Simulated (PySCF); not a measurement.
Computed properties of Ga(H)2(Me)(PH3) (CH8GaP), SMILES P.[CH3][GaH2] (of its parts, which are bonded in the computed structure), neutral, multiplicity 1

Ga(H)2(Me)(PH3) (CH₈GaP), SMILES P.[CH3][GaH2] (of its parts, which are bonded in the computed structure), neutral, multiplicity 1. Coordinates come from a r2SCAN-D4/def2-SVP optimisation. The structure was generated by enumeration; whether it is a known compound was not checked. One conformer was computed; it need not be the lowest. All values are computed for the isolated molecule unless a solvent is named; none is compared with measurement here.

**Structure.** The optimised structure has Cs symmetry. All 27 harmonic modes at r2SCAN-D4/def2-SVP (PySCF) are real, so it is a minimum.

**Vibrations.** The strongest infrared lines (harmonic, unscaled, degenerate partners summed) lie at 1911 cm⁻¹ (265 km/mol, H 98 %), 722 cm⁻¹ (225 km/mol, H 85 %, C 12 %), 1921 cm⁻¹ (135 km/mol, H 99 %). The softest mode is at 80 cm⁻¹ and the zero-point energy is 47.2 kcal/mol.

**Electronic structure.** B3LYP/def2-TZVP (PySCF) places the frontier levels at -7.22 and -0.38 eV, a gap of 6.84 eV, and gives a dipole moment of 3.59 D and a mean polarisability of 74.1 bohr³. PBE/def2-TZVP (PySCF) at the same geometry gives -6.24 and -1.04 eV, so its gap is 1.64 eV narrower. An orbital gap is neither the optical nor the fundamental gap.

**Excitations.** TDDFT-PBE0/def2-SVPD (PySCF) has S1 at 6.24 eV (199 nm, f = 0.032, weak); the most intense of the 10 singlets computed lies at 6.91 eV (f = 0.06). T1 (TDA) is at 5.94 eV. TDDFT-PBE/def2-SVPD (PySCF) puts S1 at 5.39 eV. No vertical singlet excitation falls in the visible range (under 3.1 eV).

**NMR.** GIAO shifts at B3LYP/pcSseg-1 (PySCF) (non-relativistic, atoms alike by connectivity averaged): ¹³C at -8.1 ppm against TMS; ¹H from 0.1 to 4.5 ppm against TMS.
